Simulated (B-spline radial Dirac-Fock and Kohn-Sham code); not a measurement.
# The L3-M23M23 Auger spectrum of Np³⁺

System: the Np³⁺ ion, configuration [Rn] 5f4.

The computed values come from a radial atomic solver: Dirac-Fock (average of configuration) total-energy differences with a finite nucleus, the Breit interaction including its frequency dependence, and self-energy and vacuum-polarisation corrections. The two-hole levels come from diagonalising the Coulomb interaction among the jj configurations; intensities are independent-particle Coulomb rates. Kinetic energies are from the vacuum level. The model has no electron correlation. Open outer shells are spectators and are not coupled to the holes.

```
kinetic energy (eV)  J  leading jj holes (weight)  leading LS term (weight)  intensity (%)
             6726.3  0                M2M2 (1.00)                ³P0 (0.66)            0.0
             7669.3  2                M2M3 (1.00)                ¹D2 (0.68)           33.0
             7681.8  1                M2M3 (1.00)                ³P1 (1.00)           14.5
             8587.0  0                M3M3 (1.00)                ¹S0 (0.66)           12.4
             8612.0  2                M3M3 (1.00)                ³P2 (0.68)           40.1
```

The strongest line, by its leading LS label ³P2, lies at 8612.0 eV. The mean weight of the leading component is 1.00 in jj and 0.73 in LS coupling, so jj labels describe these levels better.
